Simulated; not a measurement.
A set of 12 reactions (redistribution), with CCSD(T)/CBS values in kJ/mol:

```json
{"reaction": "`[CH3][In]([CH3])[F]` + `N#C[SiH2]N[SiH3]` → `[CH3][In]([F])[C]#N` + `C[SiH2]N[SiH3]`", "ΔE": "-3.6"}
{"reaction": "`C[O][Ge][OH]` + `CC(C)[O][AlH][Cl]` → `CC(C)[O][Ge][OH]` + `C[O][AlH][Cl]`", "ΔE": "4.1"}
{"reaction": "`O[AsH][GeH3]` + `F[SiH2][SbH2]` → `[GeH3][AsH][SbH2]` + `O[SiH2]F`", "ΔE": "-189.1"}
{"reaction": "`[CH3][SbH][CH2]N` + `[NH2][GeH2][OH]` → `[CH3][SbH][OH]` + `N[CH2][GeH2][NH2]`", "ΔE": "21.8"}
{"reaction": "`FC([SiH3])[SeH]` + `N[CH]([SiH3])[GeH3]` → `NC([SiH3])[SeH]` + `F[CH]([SiH3])[GeH3]`", "ΔE": "17.5"}
{"reaction": "`CCBCC` + `C[SiH](F)B[SiH3]` → `CCBB[SiH3]` + `CC[SiH](C)F`", "ΔE": "-22.8"}
{"reaction": "`[CH3][Y]([NH2])[NH2]` + `[CH3][Mo](=[O])(=[S])[Cl]` → `[CH3][Y]([CH3])[NH2]` + `[NH2][Mo](=[O])(=[S])[Cl]`", "ΔE": "44.8"}
{"reaction": "`C[O][GeH]([F])[AlH2]` + `F[SiH](F)F` → `C[O][GeH]([F])[F]` + `F[SiH](F)[AlH2]`", "ΔE": "128.1"}
{"reaction": "`F[SiH2]N[Si](F)(Cl)Cl` + `O[SiH](F)S[SiH2]Cl` → `F[Si](Cl)(Cl)S[SiH2]Cl` + `O[SiH](F)N[SiH2]F`", "ΔE": "4.1"}
{"reaction": "`O=C(O)C[SiH2]F` + `CN([SiH3])[SiH](O)O` → `CN([SiH2]F)[SiH](O)O` + `O=C(O)C[SiH3]`", "ΔE": "-17.9"}
{"reaction": "`C[B]([GaH2])CO` + `OB[TeH]` → `C[B]([GaH2])[TeH]` + `OBCO`", "ΔE": "-20.3"}
{"reaction": "`[F][Sn]([F])([Cl])[I]` + `C[O][SnH]([CH3])[OH]` → `[CH3][Sn]([F])([F])[I]` + `C[O][SnH]([OH])[Cl]`", "ΔE": "-38.0"}
```

Gas-phase electronic energies from the program, PBE0-D4/def2-TZVP geometries. CBS: MP2 limit from def2 TZ/QZ plus the TZ coupled-cluster correction, frozen cores. Functionals use def2-TZVPP. def2 core potentials past Kr. For As, Ga, Ge, I, In, Mo, Sb, Se, Sn, Te, Y outer-core shells are correlated without core-valence functions, which leaves a few kJ/mol of doubt a bond. Scalar relativity is left out up to krypton. One conformer a species, not always the lowest. Close contacts that the SMILES don't draw, and that count in the energies: O···Ga 2.33 Å in `C[B]([GaH2])CO`.

Task: Give the mean, mean absolute and largest difference (level minus CCSD(T)/CBS, kJ/mol) for: r2SCAN-D4, PBE0-D4, ωB97X-V, B2PLYP, r2SCAN, HF/def2-TZVPP, SCS-MP2/def2-TZVPP, CCSD/def2-TZVPP, CCSD(T)/def2-TZVPP, HF/def2-QZVPP, MP2/def2-QZVPP, HF/CBS(def2), MP2/CBS(def2), CCSD/CBS(def2). (Estimate.)

Result: The calculation gave: 
| level | mean | mean absolute | largest |
| --- | --- | --- | --- |
| r2SCAN-D4 | 0.1 | 4.1 | 9.9 |
| PBE0-D4 | -0.3 | 3.5 | 12.6 |
| ωB97X-V | -0.1 | 4.6 | 15.4 |
| B2PLYP | 0.5 | 2.4 | 7.3 |
| r2SCAN | 0.2 | 4.1 | 10.5 |
| HF/def2-TZVPP | 0.0 | 4.9 | -12.7 |
| SCS-MP2/def2-TZVPP | 0.5 | 1.5 | 4.7 |
| CCSD/def2-TZVPP | 1.0 | 2.5 | 5.2 |
| CCSD(T)/def2-TZVPP | 0.6 | 2.2 | 4.6 |
| HF/def2-QZVPP | -0.2 | 4.8 | -12.8 |
| MP2/def2-QZVPP | -0.2 | 2.3 | -8.9 |
| HF/CBS(def2) | -0.2 | 4.8 | -12.8 |
| MP2/CBS(def2) | -0.4 | 2.9 | -10.8 |
| CCSD/CBS(def2) | 0.4 | 1.0 | 3.6 |

The largest T1 diagnostic in the set is 0.025, for `[CH3][Mo](=[O])(=[S])[Cl]` (customary mark 0.02).

CCSD(T)/CBS is a level of theory with its own doubt, and the functionals carry their triple-zeta basis error, so these figures describe this set and don't rank the functionals.

Wall-clock times of runs on species here (5 to 16 atoms): PBE0-D4/def2-TZVPP single point (48 runs), 1.3 to 47 s each on 2 to 4 threads, plus one NVIDIA H100 GPU for 8 of the runs; r2SCAN-D4/def2-TZVPP single point (48 runs), 1.9 to 29 s each on 2 to 4 threads, plus one NVIDIA H100 GPU for 8 of the runs; MP2/def2-QZVPP single point (46 runs), 3.3 s to 1.7 min each on 2 to 4 threads, plus one NVIDIA H100 GPU for 12 of the runs; CCSD(T)/def2-QZVPP single point (2 runs), 15 to 29 s each on one NVIDIA H100 GPU, with 2 threads; CCSD(T)/def2-TZVPP single point (48 runs), 3 s to 20 min each on 2 to 4 threads, plus one NVIDIA H100 GPU for 14 of the runs; PBE0-D4/def2-TZVP vibrational analysis (30 runs), 37 s to 6.5 min each on 2 to 4 threads, plus one NVIDIA H100 GPU for 4 of the runs. They ran on various AMD EPYC, Arm Neoverse and Intel Xeon processors (where recorded). Some hosts and some GPUs were shared, so the times are rough. The program was a development build.
